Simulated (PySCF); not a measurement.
`CP(n1cccc1)C(F)(F)F`: 4 charge schemes on one density

Species: C6H7F3NP.
Cartesian coordinates in Å at the PBE0-D3(BJ)/def2-SVP level; atoms count from 1:
```xyz
18
C6H7F3NP angstrom
C     -1.9216   -1.0698   -0.7740
P     -0.9379    0.4527   -1.0542
N      0.5832    0.0621   -0.3164
C      1.7841    0.3683   -0.9329
C      2.8094   -0.0638   -0.1313
C      2.2186   -0.6561    1.0236
C      0.8564   -0.5657    0.8851
C     -1.6986    1.4735    0.3445
F     -2.9316    1.8388   -0.0298
F     -1.8199    0.8249    1.5098
F     -0.9860    2.5718    0.5675
H     -1.5698   -1.8468   -1.4674
H     -2.9700   -0.8382   -1.0163
H     -1.8664   -1.4425    0.2579
H      1.7919    0.8689   -1.8991
H      3.8716    0.0323   -0.3475
H      2.7411   -1.0973    1.8706
H      0.0575   -0.8756    1.5532
```

Density: PBE0/pcSseg-1 (PySCF); schemes: Mulliken, IAO, Hirshfeld and ESP-fitted. The structure is a single PBE0-D3(BJ)/def2-SVP conformer in the gas phase; no vibrational or solvent corrections.

Do the Mulliken, IAO, Hirshfeld and ESP-fitted schemes agree on where the charge is lowest?

The schemes don't all agree: Mulliken N3 (-0.738); IAO C1 (-0.623); Hirshfeld C1 (-0.166); ESP-fitted C7 (-0.487).

For which atoms does the sign change between the 4 schemes (beyond +0.03 e in one, beyond −0.03 e in another)?

P2, N3, C4 and C7.

What partial charge does each atom carry?

In e:

| atom | environment | Mulliken | IAO | Hirshfeld | ESP-fitted |
| --- | --- | --- | --- | --- | --- |
| C1 | sp3 carbon bound to phosphorus | -0.521 | -0.623 | -0.166 | -0.166 |
| P2 | three-coordinate phosphorus | +0.541 | +0.634 | +0.209 | -0.257 |
| N3 | pyrrole-type nitrogen | -0.738 | -0.286 | -0.072 | +0.508 |
| C4 | aromatic CH next to a ring nitrogen | +0.157 | -0.108 | -0.039 | -0.275 |
| C5 | aromatic CH carbon | -0.172 | -0.214 | -0.093 | -0.238 |
| C6 | aromatic CH carbon | -0.170 | -0.204 | -0.089 | -0.198 |
| C7 | aromatic CH next to a ring nitrogen | +0.153 | -0.121 | -0.043 | -0.487 |
| C8 | CF3 carbon | +0.617 | +0.619 | +0.204 | +0.538 |
| F9 | fluorine of a CF3 group | -0.269 | -0.283 | -0.095 | -0.152 |
| F10 | fluorine of a CF3 group | -0.267 | -0.281 | -0.081 | -0.191 |
| F11 | fluorine of a CF3 group | -0.252 | -0.266 | -0.088 | -0.184 |
| H12 | methyl hydrogen | +0.170 | +0.171 | +0.056 | +0.119 |
| H13 | methyl hydrogen | +0.165 | +0.170 | +0.052 | +0.121 |
| H14 | methyl hydrogen | +0.163 | +0.157 | +0.044 | +0.035 |
| H15 | aromatic hydrogen | +0.114 | +0.162 | +0.051 | +0.165 |
| H16 | aromatic hydrogen | +0.093 | +0.158 | +0.052 | +0.190 |
| H17 | aromatic hydrogen | +0.093 | +0.157 | +0.052 | +0.194 |
| H18 | aromatic hydrogen | +0.124 | +0.158 | +0.045 | +0.278 |

Mean size of the charges over all atoms: Mulliken 0.265 e, IAO 0.265 e, ESP-fitted 0.239 e, Hirshfeld 0.085 e. Each set sums to the total charge, 0, to within 0.001 e. The Mulliken scheme gives each basis function's population to the atom it is centred on and halves the overlap population of two atoms between them. The Hirshfeld scheme divides the density at each point in proportion to the densities of the neutral, spherically averaged free atoms.

Sum the charges by element, for elements with more than one atom.

```
element  atoms  Mulliken     IAO  Hirshfeld  ESP-fitted
      C      6    +0.064  -0.651     -0.226      -0.826
      F      3    -0.788  -0.831     -0.264      -0.528
      H      7    +0.920  +1.134     +0.352      +1.103
```

How closely do the schemes follow one another over all atoms?

Correlation coefficient and root-mean-square difference: IAO with Hirshfeld 0.99, 0.216 e; Mulliken with IAO 0.90, 0.146 e; Mulliken with Hirshfeld 0.87, 0.246 e; Hirshfeld with ESP-fitted 0.45, 0.246 e; IAO with ESP-fitted 0.41, 0.322 e; Mulliken with ESP-fitted 0.08, 0.409 e.

How many electrons does the Mulliken scheme count on F10?

Z − q = 9 − (-0.267) = 9.267.

Timing: the PBE0/pcSseg-1 NMR shielding run behind this (18 atoms in its input) took 2.8 min of wall time on one thread of Intel Xeon at 2.5 GHz, with a peak memory of 1.2 GiB. The host was shared, so the time is rough.
